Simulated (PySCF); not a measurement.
Si(CCH)2(Cl)(F) (C₄H₂ClFSi), SMILES C#C[Si](F)(Cl)C#C.

Coordinates come from a ωB97X-D3(BJ)/def2-SVP optimisation. This is a generated structure with no PubChem entry under its InChIKey; it may be hypothetical.

Two levels are set side by side: TDDFT-PBE/def2-SVPD (PySCF) and TDDFT-PBE0/def2-SVPD (PySCF). Vertical, same geometry. The lowest singlet is HOMO→LUMO 97 % with PBE and HOMO→LUMO 81 % with the other functional; states are paired by order. Differences are taken from unrounded values.

```
quantity                               TDDFT-PBE0
-------------------------------------  ----------
lowest singlet excitation (eV)               5.64
lowest triplet excitation (TDA) (eV)         4.63
first bright state (f over 0.05) (eV)        7.09
its oscillator strength                      0.25
```

Problem. What does TDDFT-PBE give, and how far is it from TDDFT-PBE0? (An estimate is asked for; the answer gives what the named calculation found.)

Solution. 
```tsv
quantity	TDDFT-PBE	TDDFT-PBE minus TDDFT-PBE0
lowest singlet excitation (eV)	5.26	-0.38
lowest triplet excitation (TDA) (eV)	4.61	-0.02
first bright state (f over 0.05) (eV)	6.10	-0.99
its oscillator strength	0.18	-0.06
```

A lower first singlet is the usual sign of a functional without exact exchange. Differences between two approximate levels are no errors against the true value.

Rough cost on one machine, each run with all the roots and properties that it gave: TDDFT-PBE0 against TDDFT-PBE about 3 times.
